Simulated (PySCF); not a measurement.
Isomers of C5H6O2. Level of theory: PySCF 2.14.0, density-fitted response routines, TDDFT PBE0/def2-SVPD, vertical, gas phase, core orbitals frozen in the response. Geometries: GFN2-xTB; one conformer of each isolated species. Triplets are in the Tamm–Dancoff approximation.

A. `C=C=CC(=O)OC`
B. `C=COC(=O)C=C`
C. `C=C[C@H]1OCC1=O`
D. `C(=O)(C=C)CC=O`

Lowest singlet levels (six at most, fewer where fewer were computed) with oscillator strengths:

1. 4.85 eV (f 0.000); 5.01 eV (f 0.236); 6.25 eV (f 0.338); 7.16 eV (f 0.000); 7.26 eV (f 0.049); 7.31 eV (f 0.291); T1 3.76 eV
2. 4.25 eV (f 0.003); 5.59 eV (f 0.004); 5.99 eV (f 0.012); 6.49 eV (f 0.136); 6.81 eV (f 0.012); 6.94 eV (f 0.024); T1 3.68 eV
3. 4.97 eV (f 0.000); 5.46 eV (f 0.000); 6.19 eV (f 0.000); 6.32 eV (f 0.306); 6.72 eV (f 0.024); 6.93 eV (f 0.328); T1 4.09 eV
4. 3.61 eV (f 0.006); 4.09 eV (f 0.004); 5.04 eV (f 0.002); 5.62 eV (f 0.190); 5.78 eV (f 0.043); 6.61 eV (f 0.112); T1 3.09 eV

Question: Match each spectrum to its molecule.

Answer: 1 = B, 2 = C, 3 = A, 4 = D.
- A: S1 at 4.97 eV, HOMO→LUMO (97%); Löwdin shares by element: HOMO oxygen 45% or more, carbon 33% or more (atoms not listed hold the other 22%); LUMO carbon 60% or more, oxygen 13% or more (atoms not listed hold the other 27%); HOMO -7.99 and LUMO -1.23 eV.
- B: S1 at 4.85 eV, HOMO-1→LUMO (97%); Löwdin shares by element: HOMO carbon 64% or more, oxygen 23%; LUMO carbon 63% or more, oxygen 13% or more (atoms not listed hold the other 24%); HOMO -7.50 and LUMO -1.79 eV; point group Cs, 2 of its 6 listed states under f = 0.0005.
- C: S1 at 4.25 eV, HOMO→LUMO (85%), HOMO-2→LUMO (10%); Löwdin shares by element: HOMO carbon 44% or more, oxygen 27% or more (atoms not listed hold the other 29%); LUMO carbon 51% or more, oxygen 31% or more (atoms not listed hold the other 19%); HOMO -7.42 and LUMO -1.22 eV.
- D: S1 at 3.61 eV, HOMO→LUMO (84%), HOMO-1→LUMO (12%); Löwdin shares by element: HOMO oxygen 62%, carbon 20% or more (atoms not listed hold the other 18%); LUMO carbon 53% or more, oxygen 19% or more (atoms not listed hold the other 29%); HOMO -7.68 and LUMO -2.29 eV.
A and B have S1 within 0.13 eV of each other; their strongest listed levels stand at 6.93 eV (f 0.328) and 6.25 eV (f 0.338).

Run times: 4 timed runs behind this (TDDFT PBE0/def2-SVPD; inputs of 13 atoms) took 21 to 25 s of wall time each, on one thread of Arm Neoverse V1 or Arm Neoverse V2. The hosts were shared with other jobs, which can slow a run.
